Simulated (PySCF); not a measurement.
Core levels of SnCl3(pyrrolidide), C4H8Cl3NSn

Geometry:
```tsv
atom	x (Å)	y (Å)	z (Å)
Sn1	0.754	1.942	0.799
Cl2	0.155	1.218	2.946
Cl3	3.074	2.048	0.613
Cl4	-0.112	4.092	0.644
N5	0.029	0.747	-0.659
C6	-1.302	0.190	-0.414
C7	-1.083	-1.192	0.230
C8	0.373	-1.559	-0.130
C9	0.841	-0.408	-1.032
H10	-1.807	0.087	-1.392
H11	-1.927	0.865	0.191
H12	-1.808	-1.928	-0.148
H13	-1.212	-1.135	1.320
H14	0.996	-1.606	0.777
H15	0.458	-2.536	-0.629
H16	1.917	-0.190	-0.962
H17	0.627	-0.637	-2.093
```

Level of theory for the core levels: PBE0/pcSseg-1 (x2c-TZVPall-2c with s functions decontracted on Sn, pcSseg-1 with s functions decontracted on Cl), no solvent, Gaussian nuclear model, PBE0-D3(BJ)/def2-SVP geometry (PySCF integrals, density fitting).

Spinor energies are not binding energies: they lack relaxation and carry the functional's self-interaction error, while the splittings of deep shells compare well with spectra.

Q: List the spinor energies −ε of Sn1 between 25 eV and 9 keV with their spin–orbit splittings (spin–orbit X2C-1e with SNSO screening).

A: 
```tsv
shell	−ε (eV)	splitting (eV)
2s	4411.4	
2p1/2	4117.5	230.17
2p3/2	3887.3	
3s	863.0	
3p1/2	743.5	42.48
3p3/2	701.0	
3d3/2	490.2	8.61
3d5/2	481.6	
4s	142.50	
4p1/2	102.26	7.66
4p3/2	94.60	
4d3/2	31.23	1.05
4d5/2	30.18
```

The PySCF run behind this (17 atoms in its input) took 11 min of wall time on one thread of Arm Neoverse V2, with a peak memory of 2.3 GiB. The host was shared, so the time is rough.
